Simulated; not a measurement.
All-electron atom: Bh1.5+ in [Rn] 5f14 6d4 7s1.5 (fractional occupations, a model configuration).

Method: scalar-relativistic Kohn-Sham, SCAN, spin-unpolarised, spherical densities, finite nucleus; meta-GGA in the generalised Kohn-Sham scheme; Fermi nuclear charge, rms radius 5.97 fm (estimated from 0.836 A^(1/3) + 0.57 fm); computed with a radial shooting solver on a logarithmic mesh with Libxc functionals.

Energy parts (eV):
| part | energy |
|---|---|
| total | -1128873.77 |
| kinetic | 1439911.44 |
| electron-nucleus | -2958553.76 |
| Hartree | 406800.81 |
| exchange-correlation | -17032.25 |

Orbitals (lengths in bohr, moments of r in powers of bohr; r(90%) holds 90 % of the orbital's charge):
orbital  occ.  eigenvalue (eV)  r(90%)
1s          2        -170044.1  0.0202
2s          2        -33907.88  0.0707
2p          6        -26276.88  0.0725
3s          2        -8992.950   0.172
3p          6        -6936.667   0.187
3d         10        -5559.131   0.177
4s          2        -2515.247   0.355
4p          6        -1847.239   0.397
4d         10        -1319.962   0.419
4f         14        -813.0329   0.415
5s          2        -627.9248   0.699
5p          6        -410.0460   0.805
5d         10        -222.3289   0.935
6s          2        -110.6672    1.50
6p          6         -57.7315    1.92
5f         14         -50.4443    1.27
7s        1.5         -19.3602    3.71
6d          4         -17.5743    3.01

The highest occupied level is 6d at -17.574 eV. Summed over all electrons, <r^2> = 65.99 bohr^2, which gives a Langevin (diamagnetic) susceptibility term of -52.3 x 10^-6 cm^3/mol.

Timing: the calculation behind this took 0.13 s of wall time on one thread (processor not recorded).
